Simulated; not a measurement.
Results of a calculation; reference values are marked as such.
Species: Ac+. Configuration: [Rn] 7s2 (the NIST ground configuration). Code: a radial shooting solver on a logarithmic mesh with Libxc functionals. Model: scalar-relativistic Kohn-Sham, PBE, spin-unpolarised, spherical densities, finite nucleus; Fermi nuclear charge, rms radius 5.6697 fm.

Radial electron density D(r) = 4 pi r^2 rho(r):

r (bohr)  D(r) (e/bohr)
0.00275           63.16
0.003227          73.90
0.003787          85.18
0.004444          96.50
0.005215          107.2
0.00612           116.4
0.007124          122.9
0.00836           126.7
0.009811          126.9
0.01151           123.9
0.01351           118.8
0.01586           113.9
0.01861           112.2
0.02166           115.9
0.02542           126.8
0.02983           143.2
0.035             160.5
0.04108           171.7
0.04821           171.4
0.05612           160.5
0.06586           144.9
0.07728           136.6
0.09069           142.6
0.1064            157.6
0.1249            165.4
0.1454            153.8
0.1706            125.9
0.2002            102.6
0.235             100.3
0.2757            112.3
0.3236            115.9
0.3767            99.63
0.4421            70.98
0.5188            48.17
0.6088            38.23
0.7144            34.61
0.8384            29.37
0.9839            21.62
1.145             15.03
1.344             10.74
1.577             8.296
1.851             6.245
2.172             4.196
2.549             2.544
2.968             1.583
3.482             1.057
4.087            0.7281
4.796            0.4419
5.628            0.2130
6.604           0.07792
7.689           0.02217
9.023          0.004065
10.59         0.0004839

D(r) has 4 maxima, at r = 0.00913, 0.0445, 0.124, 0.308 bohr, and minima at 0.0182, 0.0785, 0.220 bohr, inside which lie 1.85, 10.89, 30.13 electrons.

Time and hardware: the run behind this took 0.23 s of wall time on one thread (processor not recorded).
